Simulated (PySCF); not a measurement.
Electron correlation in Lr(3+) (lawrencium, charge +3)

Starting occupation: [Rn] 5f14. All numbers are calculated (PySCF 2.14, X2C-1e with screened-nucleus spin-orbit coupling, Gaussian nucleus, in dyall-v2z with one added diffuse shell each of s, p, d, f type (27s24p18d13f, 280 functions)). Frozen: [Xe] 4f14 5d10; 22 electrons correlated; the 238 highest virtual spinors left out.

MP2 pair energies summed by pair of shells (mhartree):

| pair | energy | share (%) |
| --- | --- | --- |
| 5f5/2-5f7/2 | -115.52 | 21.7 |
| 5f7/2-5f7/2 | -73.05 | 13.7 |
| 5f7/2-6p3/2 | -53.19 | 10.0 |
| 6p3/2-6p3/2 | -49.26 | 9.2 |
| 5f5/2-6p3/2 | -44.55 | 8.4 |
| 5f5/2-5f5/2 | -39.23 | 7.4 |
| 6p1/2-6p3/2 | -38.70 | 7.3 |
| 5f7/2-6p1/2 | -29.97 | 5.6 |
| 5f7/2-6s1/2 | -19.92 | 3.7 |
| 5f5/2-6p1/2 | -17.43 | 3.3 |
| 6p3/2-6s1/2 | -16.90 | 3.2 |
| 5f5/2-6s1/2 | -15.04 | 2.8 |
| 6p1/2-6p1/2 | -8.68 | 1.6 |
| 6p1/2-6s1/2 | -7.43 | 1.4 |
| 6s1/2-6s1/2 | -4.19 | 0.8 |

Total MP2 correlation energy: -533.05 mhartree.

The virtual space was cut to 110 spinors, which keep -524.16 of the -533.05 mhartree of MP2 correlation.

```csv
level,correlation energy (mhartree)
CCSD,-479.01
```

Diagnostics: T1 = 0.0065, largest double amplitude 0.028.

Problem. Is a single reference adequate?

Solution. Yes: T1 lies below 0.03 and no double amplitude reaches 0.07.

This basis was not built for core-valence correlation, so the inner-shell part is incomplete.

Of two timed runs behind this, the shorter needed 73 s of wall time and the longer 4.6 min, on 8 threads of Intel Xeon Platinum 8488C. The hosts were shared, so the times are rough. Work shared with other runs, such as the integrals, isn't counted.
